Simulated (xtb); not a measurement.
xtb input (GFN-FF):

```bash
xtb mol.xyz --gfnff --opt tight --chrg 0 --uhf 0
```
mol.xyz:
```
8

B      0.87904249     0.00241019     0.00169960
B     -0.87904249    -0.00241019    -0.00169960
H     -0.00266327     0.97413916    -0.00396112
H      1.45447647     0.00820186     1.03912348
H      1.45850688    -0.00021494    -1.03349131
H      0.00266327    -0.97413916     0.00396112
H     -1.45850688     0.00021494     1.03349131
H     -1.45447647    -0.00820186    -1.03912348
```

Output:

```
           -------------------------------------------------
          |                Calculation Setup                |
           -------------------------------------------------

          ==================== Thresholds ====================
          CN  :   150.00000
          rep :   500.00000
          disp:  2500.00000
          HB1 :   250.00000
          HB2 :   450.00000

          Pauling EN used:
          Z : 1  EN :  2.20
          Z : 5  EN :  2.04
          electric field strengths (au): 0.000

           -------------------------------------------------
          |           Force Field Initialization            |
           -------------------------------------------------

          distances ...
          ----------------------------------------
          generating topology and atomic info file ...
          pair mat ...
          computing topology distances matrix with Floyd-Warshall algo ...
          making topology EEQ charges ...
          #fragments for EEQ constrain: 1
          ----------------------------------------
          generating topology and atomic info file ...
          pair mat ...
          computing topology distances matrix with Floyd-Warshall algo ...
          making topology EEQ charges ...
          #fragments for EEQ constrain: 1
          rings ...
          # BATM   8
          # H in HB   4

  atom   neighbors  erfCN metchar sp-hybrid imet pi  qest     coordinates
    1  B       5    3.81   0.08         3    0    0  -0.105    1.661150    0.004555    0.003212
    2  B       5    3.81   0.08         3    0    0  -0.105   -1.661150   -0.004555   -0.003212
    3  H       2    1.64   0.07         1    0    0   0.057   -0.005033    1.840856   -0.007485
    4  H       1    0.95   0.01         0    0    0   0.024    2.748562    0.015499    1.963659
    5  H       1    0.95   0.01         0    0    0   0.024    2.756179   -0.000406   -1.953016
    6  H       2    1.64   0.07         1    0    0   0.057    0.005033   -1.840856    0.007485
    7  H       1    0.95   0.01         0    0    0   0.024   -2.756179    0.000406    1.953016
    8  H       1    0.95   0.01         0    0    0   0.024   -2.748562   -0.015499   -1.963659

          #atoms :   8
          #bonds :   9
          #angl  :   22
          #tors  :   14
          #nmol  :   1
          #optfrag :   1
           -------------------------------------------------
          |                   G F N - F F                   |
          |          A general generic force-field          |
          |                  Version 1.0.3                  |
           -------------------------------------------------
          Number of HB bonds (bound hydrogen)     0
          Number of HB bonds (unbound hydrogen)   0
[...]
8
 xtb: 6.7.1
B            0.85725253003542        0.00235044496120        0.00165747187413
B           -0.85722207411449       -0.00235036160125       -0.00165741333216
H           -0.00286996889784        1.01999441012732       -0.00414773634174
H            1.50030281942601        0.00813051192328        0.99076538911847
H            1.50414481760201        0.00010718840038       -0.98495637970718
H            0.00270730674634       -1.01999485635416        0.00414742101354
H           -1.50407881150170       -0.00010680053465        0.98500726749432
H           -1.50023661929576       -0.00813053692212       -0.99081602011938

 Bond Distances (Angstroems)
 ---------------------------
B1-B2=1.7145         B1-H3=1.3325         B1-H4=1.1798         B1-H5=1.1798         B1-H6=1.3325         B2-B1=1.7145
B2-H3=1.3323         B2-H6=1.3323         B2-H7=1.1798         B2-H8=1.1798         H3-B1=1.3325         H3-B2=1.3323
H4-B1=1.1798         H5-B1=1.1798         H6-B1=1.3325         H6-B2=1.3323         H7-B2=1.1798         H8-B2=1.1798
 B  H  Rav=1.2561 sigma=0.0763  Rmin=1.1798  Rmax=1.3325     8
 B  B  Rav=1.7145 sigma=0.0000  Rmin=1.7145  Rmax=1.7145     1

 selected bond angles (degree)
 --------------------
H3-B1-B2= 49.95                H4-B1-B2=123.14                H4-B1-H3=110.59                H5-B1-B2=123.14
H5-B1-H3=110.59                H5-B1-H4=113.72                H6-B1-B2= 49.95                H6-B1-H3= 99.90
H6-B1-H4=110.59                H6-B1-H5=110.59                H3-B2-B1= 49.96                H6-B2-B1= 49.96
H6-B2-H3= 99.92                H7-B2-B1=123.14                H7-B2-H3=110.59                H7-B2-H6=110.59
H8-B2-B1=123.14                H8-B2-H3=110.59                H8-B2-H6=110.59                H8-B2-H7=113.73
B2-H3-B1= 80.09                B2-H6-B1= 80.09

 selected dihedral angles (degree)
 ---------------------------------
H3-B2-B1-H4= 90.00            H3-B2-B1-H5=270.00            H3-B2-B1-H6=180.00            H6-B2-B1-H3=180.00
H6-B2-B1-H4=270.00            H6-B2-B1-H5= 90.00            H7-B2-B1-H3=270.00            H7-B2-B1-H4=  0.00
H7-B2-B1-H5=180.00            H7-B2-B1-H6= 90.00            H8-B2-B1-H3= 90.00            H8-B2-B1-H4=180.00
H8-B2-B1-H5=  0.00            H8-B2-B1-H6=270.00            B2-H3-B1-H4=243.44            B2-H3-B1-H5=116.56
B2-H3-B1-H6=  0.00            B1-H3-B2-H6=  0.00            B1-H3-B2-H7=116.56            B1-H3-B2-H8=243.44
B2-H6-B1-H3=  0.00            B2-H6-B1-H4=116.56            B2-H6-B1-H5=243.44            B1-H6-B2-H3=  0.00
B1-H6-B2-H7=243.44            B1-H6-B2-H8=116.56
           -------------------------------------------------
          |                Final Singlepoint                |
           -------------------------------------------------
         :::::::::::::::::::::::::::::::::::::::::::::::::::::
         ::                     SUMMARY                     ::
         :::::::::::::::::::::::::::::::::::::::::::::::::::::
         :: total energy              -0.606046356216 Eh    ::
         :: gradient norm              0.000040734611 Eh/a0 ::
         ::.................................................::
         :: bond energy               -0.644646163243 Eh    ::
         :: angle energy               0.024453088193 Eh    ::
         :: torsion energy             0.000987048985 Eh    ::
         :: repulsion energy           0.015520897016 Eh    ::
         :: electrostat energy        -0.000541140620 Eh    ::
         :: dispersion energy         -0.001820078050 Eh    ::
         :: HB energy                  0.000000000000 Eh    ::
         :: XB energy                  0.000000000000 Eh    ::
         :: bonded atm energy         -0.000000008496 Eh    ::
         :: external energy            0.000000000000 Eh    ::
         :: add. restraining           0.000000000000 Eh    ::
         :: total charge               0.000000000000 e     ::
         :::::::::::::::::::::::::::::::::::::::::::::::::::::

           -------------------------------------------------
          |                Property Printout                |
           -------------------------------------------------

molecular dipole:
                 x           y           z       tot (Debye)
 q only:        0.000       0.000       0.000       0.000
           -------------------------------------------------
          |                Geometry Summary                 |
           -------------------------------------------------

      molecular mass/u    :       27.6697006
Note: The following floating-point exceptions are signalling: IEEE_UNDERFLOW_FLAG IEEE_DENORMAL
normal termination of xtb
   center of mass at/Å    :        0.0000108       0.0000000       0.0000000
  moments of inertia/u·Å² :        0.6032107E+01   0.2708471E+02   0.2892212E+02
rotational constants/cm⁻¹ :        0.2794651E+01   0.6224039E+00   0.5828630E+00

 * 9 selected distances

     #   Z          #   Z                                           value/Å
     1   5 B        2   5 B                                       1.7144844 (max)
     1   5 B        3   1 H                                       1.3324579
     2   5 B        3   1 H                                       1.3323336
     1   5 B        4   1 H                                       1.1797804 (min)
     1   5 B        5   1 H                                       1.1797804
     1   5 B        6   1 H                                       1.3324579
     2   5 B        6   1 H                                       1.3323336
     2   5 B        7   1 H                                       1.1798034
     2   5 B        8   1 H                                       1.1798034

 * 2 distinct bonds (by element types)

   Z      Z             #   av. dist./Å        max./Å        min./Å
   1 H    5 B           8     1.2560938     1.3324579     1.1797804
   5 B    5 B           1     1.7144844     1.7144844     1.7144844

optimized geometry written to: xtbopt.xyz

           -------------------------------------------------
          | TOTAL ENERGY               -0.606046356216 Eh   |
          | GRADIENT NORM               0.000040734611 Eh/α |
           -------------------------------------------------
########################################################################
[WARNING] Runtime exception occurred
-1- gfnff_setup: Could not read topology file.
########################################################################

------------------------------------------------------------------------
------------------------------------------------------------------------
 total:
 SCF:
 ANC optimizer:
```
